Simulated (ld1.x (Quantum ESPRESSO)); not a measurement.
# u(r) = r·R(r): atom against pseudo-atom (astatine)

Columns: radius, all-electron u(r) and pseudo u(r) of the 6s shell (level -20.31 eV) of astatine in the configuration [Xe] 4f14 5d10 6s1 6p6; PBE, scalar-relativistic, TM semilocal scheme, ld1.x (Quantum ESPRESSO) 7.5.

```csv
r (bohr),all-electron,pseudo
0.108,0.1945,-0.0245
0.215,-0.1483,-0.0499
0.322,-0.2611,-0.0776
0.430,0.0680,-0.1092
0.538,0.3626,-0.1460
0.645,0.4467,-0.1894
0.752,0.3503,-0.2416
0.860,0.1495,-0.3054
0.968,-0.0854,-0.3819
1.075,-0.3069,-0.4696
1.182,-0.4943,-0.5657
1.290,-0.6405,-0.6627
1.398,-0.7437,-0.7475
1.505,-0.8082,-0.8084
1.612,-0.8412,-0.8412
1.720,-0.8492,-0.8492
1.828,-0.8375,-0.8375
1.935,-0.8117,-0.8117
2.042,-0.7759,-0.7759
2.150,-0.7329,-0.7329
2.258,-0.6858,-0.6858
2.365,-0.6373,-0.6373
2.472,-0.5884,-0.5884
2.580,-0.5398,-0.5398
2.688,-0.4929,-0.4929
2.795,-0.4487,-0.4487
```

(1) How many radial nodes do the two functions have?

(2) At about which radius was the pseudo-wave matched?

(3) Where does each function peak?

(4) Is the pseudo-wave norm-conserving?

Results:

(1) The all-electron 6s function has n − l − 1 = 5 (the table is too coarse to show those close to the nucleus); the pseudo-wave has 0, since the states of the same l below it are removed with the core.

(2) 1.60 bohr, where the columns begin to agree (steps of 0.11 bohr).

(3) Outermost all-electron maximum near 1.72 bohr, pseudo maximum near 1.72 bohr (to the table’s step).

(4) Yes: the TM semilocal scheme keeps the norm inside the radius equal to the all-electron one, which fixes the energy derivative of the logarithmic derivative at the level.

Timing: the run behind this took 2.6 s of wall time on one thread (processor not recorded).
